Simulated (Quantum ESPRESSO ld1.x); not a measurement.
The numbers below are computed, except where a source is named.
The aim is neutral einsteinium in [Rn] 5f11 7s2. What will ld1.x (Quantum ESPRESSO 7.5) do with this input?

```
 &input
    zed=99.0,
    iswitch=0,
    rel=1,
    lsd=1,
    dft='PW',
    config='[Rn] 5f11 7s2',
    prefix='ld1',
    max_out_wfc=37,
    file_charge='ld1.rho',
 /
```

Answer. Refused. The program stops in ld1_readin with "wrong iswitch": iswitch takes 1 to 4.

Output (excerpt):

```
     Program LD1 v.7.5 starts

 %%%%%%%%%%%%%%%%%%%%%%%%%%%%%%%%%%%%%%%%%%%%%%%%%%%%%%%%%%%%%%%%%%%%%%%%%%%%%%
     Error in routine ld1_readin (1):
     wrong iswitch
 %%%%%%%%%%%%%%%%%%%%%%%%%%%%%%%%%%%%%%%%%%%%%%%%%%%%%%%%%%%%%%%%%%%%%%%%%%%%%%

     stopping ...
```

Run on one thread of a shared host, so times are rough (Intel(R) Xeon(R) Processor @ 2.60GHz): 0.51 s of CPU time, 0.53 s wall.
